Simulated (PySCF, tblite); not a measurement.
Isomers of C6H7OS (doublet state), one GFN2-xTB conformer each. Single-point energies are computed at B3LYP/pcH-1 (PySCF, gas phase, no added dispersion term), electronic only. GFN2-xTB treats the open shell by occupation alone, and not every SCF solution was tested for stability.

| SMILES | GFN2-xTB relative energy (kJ/mol) |
| --- | --- |
| C#CC(=O)[CH]CCS | 42.5 |
| O=[S@@]1C=CC2C[C]1C2 | 18.4 |
| C#C[C@@H]1C[S@](=O)[C]1C | 91.0 |
| O=[S@@]1C=C[C@H]2[CH][C@@H]1C2 | 0.0 |

Conformers: `[CH:1]#[C:2][C:3](=[O:4])[CH:5][CH2:6][CH2:7][SH:8]` (doublet state) with C2–C3–C5–C6 -2°, C3–C5–C6–C7 -105°, C5–C6–C7–S8 74°, C6–C7–S8–H -63°; `[CH:1]#[C:2][C@@H:3]1[CH2:4][S@:5](=[O:6])[C:7]1[CH3:8]` (doublet state) with C2–C3–C4–S5 -135°, C3–C4–S5–O6 122°, C4–S5–C7–C8 -177°, C2–C3–C7–S5 136°.

Problem. What does B3LYP/pcH-1 give for the same structures?

Solution. 
| SMILES | B3LYP/pcH-1 E (Eh) | B3LYP/pcH-1 (kJ/mol) | GFN2-xTB (kJ/mol) | point group |
| --- | --- | --- | --- | --- |
| C#CC(=O)[CH]CCS | -706.16462 | 0.0 | 42.5 | C1 |
| O=[S@@]1C=C[C@H]2[CH][C@@H]1C2 | -706.11311 | 135.2 | 0.0 | C1 |
| O=[S@@]1C=CC2C[C]1C2 | -706.10561 | 154.9 | 18.4 | C1 |
| C#C[C@@H]1C[S@](=O)[C]1C | -706.09101 | 193.3 | 91.0 | C1 |

GFN2-xTB puts O=[S@@]1C=C[C@H]2[CH][C@@H]1C2 lowest instead; measured from each level's own lowest isomer, the values differ by up to 136.5 kJ/mol (O=[S@@]1C=CC2C[C]1C2: 18.4 against 154.9). As drawn, the lowest has an S–H bond, which the highest lacks; the highest has a four-membered ring, which the lowest lacks. Neighbours under 21 kJ/mol apart (O=[S@@]1C=C[C@H]2[CH][C@@H]1C2 and O=[S@@]1C=CC2C[C]1C2) can change places with a better method, another conformer or zero-point energy.

Problem. What happens when harmonic zero-point energies from GFN2-xTB frequencies are added?

Solution. 
```tsv
SMILES	ZPE (kJ/mol)	electronic (kJ/mol)	with ZPE (kJ/mol)
C#CC(=O)[CH]CCS	277.6	0.0	0.0
O=[S@@]1C=C[C@H]2[CH][C@@H]1C2	292.6	135.2	150.2
O=[S@@]1C=CC2C[C]1C2	296.3	154.9	173.6
C#C[C@@H]1C[S@](=O)[C]1C	284.0	193.3	199.6
```

The zero-point energies span 18.7 kJ/mol. The order is unchanged.

Wall times with 15 atoms in the input: PySCF (4 runs), 71 s to 3.1 min each. They ran on one thread of various AMD EPYC, Arm Neoverse and Intel Xeon processors. The times give a sense of scale. The hosts were shared with other jobs.
